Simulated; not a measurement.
All-electron atom: the polonium ion Po+ in [Hg] 6p3 (the NIST ground configuration). All-electron calculation, non-relativistic Kohn-Sham, PBE, spin-polarised, spherical densities, point nucleus; open shells are filled with parallel spins first (spin-orbit coupling, left out, can overturn this in heavy ions); relativity is left out, which matters for an element this heavy. Program: a radial shooting solver on a logarithmic mesh with Libxc functionals.

Normalised radial functions P(r) = r R(r), r in bohr:

| r | 5p down | 5d down | 6p down |
|---|---|---|---|
| 0.003187 | 0.0120 | 0.0002 | 0.0039 |
| 0.003711 | 0.0159 | 0.0003 | 0.0052 |
| 0.00432 | 0.0210 | 0.0005 | 0.0068 |
| 0.005029 | 0.0277 | 0.0007 | 0.0090 |
| 0.005854 | 0.0362 | 0.0011 | 0.0118 |
| 0.00687 | 0.0477 | 0.0017 | 0.0155 |
| 0.007998 | 0.0616 | 0.0026 | 0.0200 |
| 0.009311 | 0.0788 | 0.0039 | 0.0256 |
| 0.01084 | 0.0999 | 0.0060 | 0.0325 |
| 0.01262 | 0.1251 | 0.0089 | 0.0407 |
| 0.01469 | 0.1546 | 0.0133 | 0.0502 |
| 0.0171 | 0.1879 | 0.0197 | 0.0611 |
| 0.01991 | 0.2239 | 0.0287 | 0.0727 |
| 0.02318 | 0.2603 | 0.0414 | 0.0845 |
| 0.02698 | 0.2935 | 0.0589 | 0.0953 |
| 0.03141 | 0.3186 | 0.0824 | 0.1034 |
| 0.03657 | 0.3286 | 0.1129 | 0.1066 |
| 0.04257 | 0.3160 | 0.1511 | 0.1024 |
| 0.04956 | 0.2727 | 0.1969 | 0.0883 |
| 0.0577 | 0.1933 | 0.2482 | 0.0623 |
| 0.06717 | 0.0766 | 0.3008 | 0.0243 |
| 0.07819 | -0.0699 | 0.3472 | -0.0234 |
| 0.09103 | -0.2283 | 0.3768 | -0.0748 |
| 0.106 | -0.3689 | 0.3765 | -0.1202 |
| 0.1234 | -0.4542 | 0.3328 | -0.1473 |
| 0.1436 | -0.4474 | 0.2363 | -0.1440 |
| 0.1672 | -0.3256 | 0.0863 | -0.1031 |
| 0.1946 | -0.0947 | -0.1033 | -0.0268 |
| 0.2266 | 0.2011 | -0.3027 | 0.0698 |
| 0.2638 | 0.4830 | -0.4686 | 0.1600 |
| 0.3071 | 0.6573 | -0.5538 | 0.2120 |
| 0.3575 | 0.6475 | -0.5209 | 0.2007 |
| 0.4162 | 0.4268 | -0.3568 | 0.1183 |
| 0.4845 | 0.0345 | -0.0801 | -0.0184 |
| 0.5641 | -0.4340 | 0.2612 | -0.1714 |
| 0.6567 | -0.8589 | 0.6016 | -0.2921 |
| 0.7645 | -1.1380 | 0.8759 | -0.3377 |
| 0.8971 | -1.2183 | 1.0407 | -0.2790 |
| 1.044 | -1.1058 | 1.0613 | -0.1279 |
| 1.216 | -0.8751 | 0.9661 | 0.0840 |
| 1.415 | -0.6081 | 0.7947 | 0.3109 |
| 1.648 | -0.3710 | 0.5937 | 0.5076 |
| 1.918 | -0.1977 | 0.4033 | 0.6414 |
| 2.233 | -0.0911 | 0.2481 | 0.6964 |
| 2.6 | -0.0357 | 0.1371 | 0.6740 |
| 3.027 | -0.0117 | 0.0673 | 0.5903 |
| 3.523 | -0.0031 | 0.0289 | 0.4696 |
| 4.102 | -0.0007 | 0.0107 | 0.3383 |
| 4.775 | -0.0001 | 0.0033 | 0.2189 |
| 5.559 | 0.0000 | 0.0008 | 0.1257 |
| 6.472 | 0.0000 | 0.0002 | 0.0633 |
| 7.534 | 0.0000 | 0.0000 | 0.0276 |
| 8.771 | 0.0000 | 0.0000 | 0.0102 |

5p down: eigenvalue -107.60 eV, 3 radial nodes at r = 0.0729, 0.205, 0.490 bohr, <r> = 0.960 bohr, 90 % of the charge inside 1.38 bohr. 5d down: eigenvalue -45.673 eV, 2 radial nodes at r = 0.180, 0.503 bohr, <r> = 1.15 bohr, 90 % of the charge inside 1.70 bohr. 6p down (empty): eigenvalue -11.689 eV, 4 radial nodes at r = 0.0728, 0.203, 0.476, 1.15 bohr, <r> = 2.70 bohr, 90 % of the charge inside 3.98 bohr.

Cost: the calculation behind this took 0.44 s (wall time) on one thread (processor not recorded).
